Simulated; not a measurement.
Mean bond length (Å) of eight halogen compounds: PBE-D3(BJ) beside PBE0-D3(BJ), computed with an electronic-structure code for isolated molecules in the bases named; differences from unrounded values. The eight are the first of their class met in an unordered collection, after screening for sound electronic states; none was chosen by its value. Each level has its own optimised geometry.

```json
[
 {"molecule": "1-chloro-1-fluorocyclobutane (C4H6ClF), SMILES FC1(Cl)CCC1", "basis": "def2-SVP", "PBE0-D3(BJ)": "1.323", "PBE-D3(BJ)": "1.334", "difference": "0.011"},
 {"molecule": "1,1-dichloro-2,2-difluoroethane (C2H2Cl2F2), SMILES FC(F)C(Cl)Cl", "basis": "def2-SVP", "PBE0-D3(BJ)": "1.421", "PBE-D3(BJ)": "1.435", "difference": "0.014"},
 {"molecule": "1-fluoro-1-methylcyclopropane (C4H7F), SMILES C1(F)(CC1)C", "basis": "def2-SVP", "PBE0-D3(BJ)": "1.253", "PBE-D3(BJ)": "1.262", "difference": "0.010"},
 {"molecule": "C5H5Cl, SMILES CC#CC(=C)Cl", "basis": "def2-SVP", "PBE0-D3(BJ)": "1.266", "PBE-D3(BJ)": "1.275", "difference": "0.009"},
 {"molecule": "CBr₂F₂, SMILES C(Br)(F)(Br)F", "basis": "def2-SVP", "PBE0-D3(BJ)": "1.628", "PBE-D3(BJ)": "1.648", "difference": "0.021"},
 {"molecule": "SeCl4, SMILES Cl[Se](Cl)(Cl)Cl", "basis": "def2-SVP", "PBE0-D3(BJ)": "2.246", "PBE-D3(BJ)": "2.287", "difference": "0.040"},
 {"molecule": "C3H3F3, SMILES F[C@H]1[C@@H]([C@@H]1F)F", "basis": "def2-SVP", "PBE0-D3(BJ)": "1.313", "PBE-D3(BJ)": "1.326", "difference": "0.013"},
 {"molecule": "Se(F)(Et) (C2H5FSe), SMILES F[Se]CC", "basis": "def2-SVP", "PBE0-D3(BJ)": "1.341", "PBE-D3(BJ)": "1.354", "difference": "0.012"}
]
```

PBE-D3(BJ) lies below PBE0-D3(BJ) in 0 and above it in 8 of the eight; the mean signed difference is 0.016 and the largest 0.040 Å.
